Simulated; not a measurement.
Wavefunction ladder for C2H6OSi (`C[SiH]1CO1`)

```xyz
10

C     1.407    0.057   -0.703
Si   -0.315   -0.456   -0.261
C    -1.244    0.230    1.125
O    -1.497    0.712   -0.249
H     2.130   -0.705   -0.400
H     1.662    0.998   -0.212
H     1.500    0.194   -1.783
H    -0.708   -1.760   -0.846
H    -2.105   -0.274    1.559
H    -0.830    1.004    1.770
```

Charge 0, multiplicity 1. All single points use the PBE0-D4/def2-TZVP geometry. Frozen core, restricted reference. CBS rows extrapolate triple and quadruple zeta; past MP2 they add the triple-zeta difference.

```json
{"basis": "def2-SVP", "HF (Eh)": "?", "MP2 corr.": "-0.56335", "CCSD corr.": "-0.60590", "(T)": "?", "CCSD(T) total": "?"}
{"basis": "def2-TZVPP", "HF (Eh)": "-443.08571", "MP2 corr.": "-0.70279", "CCSD corr.": "-0.73709", "(T)": "-0.02983", "CCSD(T) total": "-443.85263"}
{"basis": "def2-QZVPP", "HF (Eh)": "-443.10256", "MP2 corr.": "-0.75263", "CCSD corr.": "–", "(T)": "–", "CCSD(T) total": "–"}
{"basis": "CBS(def2)", "HF (Eh)": "?", "MP2 corr.": "-0.78955", "CCSD corr.": "?", "(T)": "as TZ", "CCSD(T) total": "?"}
```

Problem. Fill in the withheld values. (An estimate is asked.)

Solution. The program gave: def2-SVP HF (Eh): -442.79054; def2-SVP (T): -0.01782; def2-SVP CCSD(T) total: -443.41426; CBS(def2) HF (Eh): -443.10489; CBS(def2) CCSD corr.: -0.82385; CBS(def2) CCSD(T) total: -443.95857.

Wall-clock times of runs on this molecule (10 atoms): PBE0-D4/def2-SVP single point, 1.1 s; PBE0-D4/def2-TZVPP single point, 3.1 s; PBE0-D4/def2-QZVPP single point, 11 s; PBE0-D4/def2-TZVP relaxation, 23 s; CCSD(T)/def2-TZVPP single point, 1.7 min; PBE0-D4/def2-TZVP vibrational analysis, 2.3 min. They ran on 2 threads of Arm Neoverse V2. The hosts were shared, so the times are rough. The program was a development build.
